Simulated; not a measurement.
Reaction (substitution at a C–Sn bond): `[CH3][SnH2][CH3]` + `[CH2]1[NH][AlH]1` → `C[N]1[CH2][AlH]1` + `[CH3][SnH3]`

Calculated with an electronic-structure code (gas phase, PBE0-D4/def2-TZVP geometries, no zero-point term in ΔE). CCSD(T)/CBS adds triple-zeta CCSD(T) − MP2 to the extrapolated MP2 energy (def2 sets, frozen cores). DFT in def2-TZVPP. HSE06 is defined as in plane-wave codes. Elements past krypton have def2 core potentials. For Sn outer-core shells are correlated without core-valence functions, which leaves a few kJ/mol of doubt a bond.

`[CH3][SnH2][CH3]`:

```xyz
11

C     1.268   -0.631   -1.109
Sn    0.289   -0.212    0.750
C    -1.546    0.834    0.388
H     2.203   -1.162   -0.934
H     1.485    0.300   -1.634
H     0.625   -1.247   -1.738
H     1.312    0.746    1.737
H    -0.038   -1.680    1.573
H    -1.344    1.772   -0.131
H    -2.206    0.225   -0.231
H    -2.049    1.054    1.329
```

`[CH2]1[NH][AlH]1`:

Cartesian coordinates in Å:
```
C -0.351 0.674 -0.374
N -0.527 -0.695 0.232
Al 1.143 -0.298 0.337
H -0.556 0.742 -1.445
H -0.836 1.491 0.165
H -1.432 -1.128 0.276
H 2.559 -0.786 0.810
```

`C[N]1[CH2][AlH]1`:

```xyz
10

C    -0.193   -0.535   -1.294
N    -0.167   -0.254    0.101
C     0.532    0.971    0.617
Al   -0.340   -0.245    1.815
H    -0.742   -1.461   -1.485
H    -0.681    0.271   -1.861
H     0.820   -0.652   -1.704
H     1.615    0.981    0.453
H     0.088    1.919    0.294
H    -0.931   -0.995    3.064
```

`[CH3][SnH3]`:

Cartesian coordinates in Å:
```
C -0.071 0.531 -1.018
Sn 0.061 -0.456 0.875
H 0.675 1.323 -1.078
H -1.062 0.967 -1.142
H 0.105 -0.183 -1.823
H 1.616 -1.136 1.077
H -0.222 0.658 2.140
H -1.103 -1.705 0.969
```

Question: Is it downhill or uphill in electronic energy at CCSD(T)/CBS, and by how much? (An estimate is asked.)

Answer: the program gave: Uphill: ΔE = +0.52 eV.

Question: What do these levels give: revPBE-D4, r2SCAN-D4, HSE06-D4, CAM-B3LYP-D4, ωB97M-V, revPBE, r2SCANh, BHLYP, CCSD(T)/def2-SVP, MP2/def2-TZVPP, SCS-MP2/def2-TZVPP, MP2/CBS(def2)? (An estimate is asked.)

Answer: the program gave: revPBE-D4 0.35, r2SCAN-D4 0.41, HSE06-D4 0.39, CAM-B3LYP-D4 0.38, ωB97M-V 0.44, revPBE 0.41, r2SCANh 0.42, BHLYP 0.39, CCSD(T)/def2-SVP 0.22, MP2/def2-TZVPP 0.49, SCS-MP2/def2-TZVPP 0.45, MP2/CBS(def2) 0.56 eV.

Largest T1 diagnostic among the species: 0.015.

At CCSD(T), def2-SVP lies −0.30 eV from the extrapolated value and def2-TZVPP −0.07 eV. Leaving LDA and LC-ωPBE aside and taking each functional with its dispersion term where it has one, the values, not all of them listed here, spread over 0.10 eV, from B97M-V to ωB97M-V. LDA lies −0.10 eV from PBE without D4.

Wall-clock times of runs on species here (7 to 11 atoms): revPBE-D4/def2-TZVPP single point (4 runs), 0.7 to 2.5 s each; PBE0-D4/def2-TZVPP single point (4 runs), 0.95 to 2.9 s each; B3LYP-D4/def2-TZVPP single point (4 runs), 1.2 to 4.7 s each; r2SCAN-D4/def2-TZVPP single point (4 runs), 1.5 to 5.5 s each; PBE0-D4/def2-TZVP relaxation (4 runs), 4.8 to 29 s each; PBE0-D4/def2-TZVP vibrational analysis (4 runs), 30 s to 2.3 min each. They ran on 2 to 4 threads of Arm Neoverse V2 or Intel Xeon 6975P-C (where recorded). Some hosts were shared, and the program was a development build.
